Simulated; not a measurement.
Values are calculated unless marked as measured or tabulated.
The astatine ion At+, configuration [Hg] 6p3.75 7p0.25 (fractional occupations, a model configuration). Code: a radial shooting solver on a logarithmic mesh with Libxc functionals. Model: scalar-relativistic Kohn-Sham, BLYP, spin-polarised, spherical densities, point nucleus; open shells are filled with parallel spins first (spin-orbit coupling, left out, can overturn this in heavy ions).

Local quantities along the radius. ELF = 1/(1 + alpha^2) is the electron localisation function; alpha = (tau - tau_W)/tau_unif compares the Pauli kinetic energy density with that of the uniform gas (summed over spins); r v_xc is r times the local exchange-correlation potential of spin up (hartree bohr); -r V(r) is the screened charge that the Kohn-Sham potential of spin up presents (atomic units). tau is taken from the large components.

r (bohr),ELF,alpha,r v_xc,-r V(r)
0.0008282,1.000,0.02064,-0.1414,84.59
0.00115,0.999,0.02294,-0.1636,84.39
0.001609,0.999,0.02670,-0.1945,84.12
0.002233,0.999,0.03273,-0.2335,83.76
0.003125,0.998,0.04347,-0.2828,83.24
0.004373,0.996,0.06382,-0.3400,82.53
0.006071,0.989,0.1052,-0.3996,81.60
0.008495,0.960,0.2054,-0.4571,80.32
0.01189,0.821,0.4673,-0.5016,78.64
0.0165,0.484,1.032,-0.5307,76.49
0.02309,0.338,1.400,-0.5746,73.66
0.03206,0.556,0.8931,-0.7100,70.22
0.04486,0.742,0.5895,-0.8569,65.85
0.06277,0.567,0.8746,-0.9045,60.53
0.08714,0.353,1.352,-0.9318,54.43
0.1219,0.647,0.7379,-1.164,47.45
0.1706,0.607,0.8049,-1.211,39.82
0.2369,0.300,1.526,-1.138,32.05
0.3315,0.686,0.6759,-1.454,24.37
0.4601,0.584,0.8444,-1.388,17.69
0.6439,0.331,1.422,-1.199,12.29
0.901,0.660,0.7178,-1.285,8.221
1.251,0.487,1.025,-1.142,5.320
1.75,0.413,1.193,-1.036,3.522
2.43,0.666,0.7079,-0.9738,2.546
3.4,0.464,1.074,-0.7323,1.920
4.758,0.019,7.133,-0.5078,1.579
6.604,0.045,4.599,-0.4027,1.427
9.242,0.063,3.868,-0.3280,1.332
12.93,0.005,13.78,-0.2339,1.234

On this mesh the ELF has minima near r = 0.023, 0.087, 0.24, 0.64, 1.5, 5.6 bohr, which separate the shells, and maxima near 0.045 (0.74), 0.14 (0.71), 0.39 (0.71), 0.90 (0.66), 2.4 (0.67).

Time and hardware: the calculation behind this needed 0.41 s of wall time on one thread (processor not recorded).
